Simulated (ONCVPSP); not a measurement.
# actinium (Ac): one change to an ONCV potential, before and after

- Element: actinium
- Generator: ONCVPSP 4.0.1
- Type: optimised norm-conserving Vanderbilt (ONCV)
- Functional: PBE
- Relativity: scalar-relativistic
- Frozen core: [Xe] 4f14 5d10
- Valence charge: 11
- Reference configuration: 6s2 6p6 6d1 7s2
- Partial waves: 6s+7s: rc 2.95 bohr, ncon 5, nbas 8, qcut 5 1/bohr, 2 projectors; 6p: rc 2.70 bohr, ncon 3, nbas 7, qcut 4.7 1/bohr, 3 projectors, debl 3.2 Ha; 6d: rc 4.00 bohr, ncon 4, nbas 9, qcut 4.3 1/bohr, 2 projectors, debl 1.6 Ha; f scattering state at 0.37 Ha: rc 2.70 bohr, ncon 3, nbas 6, qcut 3.6 1/bohr, local
- Local potential: the f channel
- Core correction: Teter function, fcfact 2.75, rcfact 1.75

In the f channel the program set the typed energies aside and used 0.001 Ha.

All-electron outer shells of the reference configuration (PBE, scalar-relativistic, ld1.x):

```json
{"shell": "5d", "level (eV)": "-80.13", "outermost node (bohr)": "0.45", "outermost maximum (bohr)": "0.86"}
{"shell": "6s", "level (eV)": "-40.59", "outermost node (bohr)": "0.84", "outermost maximum (bohr)": "1.45"}
{"shell": "6p", "level (eV)": "-20.12", "outermost node (bohr)": "0.95", "outermost maximum (bohr)": "1.75"}
{"shell": "7s", "level (eV)": "-3.94", "outermost node (bohr)": "1.90", "outermost maximum (bohr)": "3.76"}
{"shell": "6d", "level (eV)": "-2.25", "outermost node (bohr)": "1.17", "outermost maximum (bohr)": "2.65"}
```

Change: p: debl 1.15.

Cutoffs: the cutoffs (Ha) at which the residual kinetic energy of the hardest occupied pseudo-wave falls to 1 and 0.1 mHa per electron; they do not see the model core or the augmentation charge, which bear on the density cutoff. Errors are all-electron minus pseudo energies relative to the spin-unpolarised reference configuration.

Question: How do hardness, ghosts and transferability respond?

Answer: The potential gets neither clearly harder nor softer (8.3 Ha and 10 Ha → 8.3 Ha and 10 Ha); both files keep a bound ghost (s); the errors of the 3 common tests hardly move; the range in which the p phases agree widens (upper end 0.4 → 3.9).

```tsv
quantity	base	changed
cutoff, loose	8.3 Ha	8.3 Ha
cutoff, tight	10 Ha	10 Ha
bound ghosts	s	s
GHOST(+) flags under 300 eV	d at 56.7 eV, p at 132.9 eV	d at 56.7 eV, p at 117.0 eV
tests with a reliable result	3 of 4	3 of 4
error for 6s2 6p6 6d1 7s1, meV [ΔE 6.26 eV]	-8.1	-8.1
error for 6s2 6p6 6d1 7s0, meV [ΔE 17.51 eV]	-53	-54
error for 6s2 6p6 6d2 7s0, meV [ΔE 7.56 eV]	-43	-42
s: phases at 2.99 bohr within 0.05 rad from the reference energy up to (Ha; the scan ends near 5)	2.0	2.0
p: phases at 2.73 bohr within 0.05 rad from the reference energy up to (Ha; the scan ends near 5)	0.4	3.9
d: phases at 4.06 bohr within 0.05 rad from the reference energy up to (Ha; the scan ends near 5)	0.6	0.6
f: phases at 2.73 bohr within 0.05 rad from the reference energy up to (Ha; the scan ends near 5)	0.1	0.1
rms error of d²Exc/dni dnj with the model core, mHa	1.91	1.91
```

Base: The cutoffs count occupied waves only; projector 1 of the f channel, the hardest unoccupied one, needs 34 Ha at the loose tolerance. Changed file: The cutoffs count occupied waves only; projector 1 of the f channel, the hardest unoccupied one, needs 34 Ha at the loose tolerance. A true bound ghost makes a file unfit for plane-wave use even where its test errors are small: the radial tests pick states by their node count and pass the ghost by.

Time and hardware: of two timed runs behind this, the shorter took 5.3 s of wall time and the longer 5.9 s, on one thread (processor not recorded).
